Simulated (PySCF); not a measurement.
Isomers of C6H8OSSi.

All values: PBE0/pcSseg-1 (PySCF) at GFN2-xTB geometries, gas phase, one conformer each.

Question: Rank by the highest Hirshfeld charge on any atom, lowest value first.
A. `[CH:1]#[C:2][Si@H:3]([O:4][CH:5]=[CH2:6])[S:7][CH:8]=[CH2:9]` with C2–Si3–O4–C5 62°, Si3–O4–C5–C6 -6°, C2–Si3–S7–C8 -55°, Si3–S7–C8–C9 -168°
B. `[O:1]=[c:2]1[cH:3][cH:4][s:5][cH:6][c:7]1[CH2:8][SiH3:9]` with C6–C7–C8–Si9 104°
C. `[SiH3:1][O:2][c:3]1[cH:4][cH:5][cH:6][cH:7][c:8]1[SH:9]` with Si1–O2–C3–C4 0°, C7–C8–S9–H 180°

Answer: B (+0.313 e), C (+0.397 e), A (+0.410 e).

Question: Rank by HOMO energy, highest first.
A. `[CH2:1]=[CH:2][c:3]1[cH:4][c:5]([S:6][SiH3:7])[cH:8][o:9]1` with C1–C2–C3–C4 179°, C4–C5–S6–Si7 -1°
B. `[SiH3:1][O:2][c:3]1[cH:4][cH:5][cH:6][cH:7][c:8]1[SH:9]` with Si1–O2–C3–C4 0°, C7–C8–S9–H 180°
C. `[O:1]=[c:2]1[cH:3][cH:4][s:5][cH:6][c:7]1[CH2:8][SiH3:9]` with C6–C7–C8–Si9 104°
D. `[CH:1]#[C:2][Si@H:3]([O:4][CH:5]=[CH2:6])[S:7][CH:8]=[CH2:9]` with C2–Si3–O4–C5 62°, Si3–O4–C5–C6 -6°, C2–Si3–S7–C8 -55°, Si3–S7–C8–C9 -168°

Answer: A (-6.00 eV), B (-6.17 eV), D (-6.58 eV), C (-6.80 eV).

Question: Rank by dipole moment, highest first.
A. `[CH:1]#[C:2][C:3](=[CH2:4])[SiH2:5][O:6][C:7]([CH3:8])=[S:9]` with C2–C3–Si5–O6 -20°, C3–Si5–O6–C7 176°, Si5–O6–C7–C8 179°
B. `[O:1]=[c:2]1[cH:3][cH:4][s:5][cH:6][c:7]1[CH2:8][SiH3:9]` with C6–C7–C8–Si9 104°
C. `[CH2:1]=[CH:2][c:3]1[cH:4][c:5]([S:6][SiH3:7])[cH:8][o:9]1` with C1–C2–C3–C4 179°, C4–C5–S6–Si7 -1°

Answer: B (3.30 D), A (2.18 D), C (1.72 D).

All values together:

```json
{"SMILES": "C=Cc1cc(S[SiH3])co1", "μ (D)": "1.72", "HOMO (eV)": "-6.00", "LUMO (eV)": "-1.02", "lowest IAO charge (e)": "-0.313 (C)", "highest IAO charge (e)": "+0.546 (Si)", "lowest Hirshfeld charge (e)": "-0.100 (C)", "highest Hirshfeld charge (e)": "+0.304 (Si)"}
{"SMILES": "O=c1ccscc1C[SiH3]", "μ (D)": "3.30", "HOMO (eV)": "-6.80", "LUMO (eV)": "-1.64", "lowest IAO charge (e)": "-0.527 (C)", "highest IAO charge (e)": "+0.617 (Si)", "lowest Hirshfeld charge (e)": "-0.252 (O)", "highest Hirshfeld charge (e)": "+0.313 (Si)"}
{"SMILES": "C#CC(=C)[SiH2]OC(C)=S", "μ (D)": "2.18", "HOMO (eV)": "-6.69", "LUMO (eV)": "-1.56", "lowest IAO charge (e)": "-0.529 (O)", "highest IAO charge (e)": "+0.987 (Si)", "lowest Hirshfeld charge (e)": "-0.161 (S)", "highest Hirshfeld charge (e)": "+0.391 (Si)"}
{"SMILES": "C#C[Si@H](OC=C)SC=C", "μ (D)": "2.19", "HOMO (eV)": "-6.58", "LUMO (eV)": "-0.85", "lowest IAO charge (e)": "-0.576 (O)", "highest IAO charge (e)": "+1.080 (Si)", "lowest Hirshfeld charge (e)": "-0.188 (O)", "highest Hirshfeld charge (e)": "+0.410 (Si)"}
{"SMILES": "[SiH3]Oc1ccccc1S", "μ (D)": "2.22", "HOMO (eV)": "-6.17", "LUMO (eV)": "-0.34", "lowest IAO charge (e)": "-0.589 (O)", "highest IAO charge (e)": "+0.866 (Si)", "lowest Hirshfeld charge (e)": "-0.181 (O)", "highest Hirshfeld charge (e)": "+0.397 (Si)"}
```

Conformers: `[CH2:1]=[CH:2][c:3]1[cH:4][c:5]([S:6][SiH3:7])[cH:8][o:9]1` with C1–C2–C3–C4 179°, C4–C5–S6–Si7 -1°; `[O:1]=[c:2]1[cH:3][cH:4][s:5][cH:6][c:7]1[CH2:8][SiH3:9]` with C6–C7–C8–Si9 104°; `[CH:1]#[C:2][C:3](=[CH2:4])[SiH2:5][O:6][C:7]([CH3:8])=[S:9]` with C2–C3–Si5–O6 -20°, C3–Si5–O6–C7 176°, Si5–O6–C7–C8 179°; `[CH:1]#[C:2][Si@H:3]([O:4][CH:5]=[CH2:6])[S:7][CH:8]=[CH2:9]` with C2–Si3–O4–C5 62°, Si3–O4–C5–C6 -6°, C2–Si3–S7–C8 -55°, Si3–S7–C8–C9 -168°; `[SiH3:1][O:2][c:3]1[cH:4][cH:5][cH:6][cH:7][c:8]1[SH:9]` with Si1–O2–C3–C4 0°, C7–C8–S9–H 180°.

Time and hardware: 5 timed runs behind this (PBE0/pcSseg-1 NMR shielding; inputs of 17 atoms) took 44 s to 2.8 min of wall time each (median 66 s), on one thread of various Arm Neoverse and Intel Xeon processors. The hosts were shared, so the times are rough.
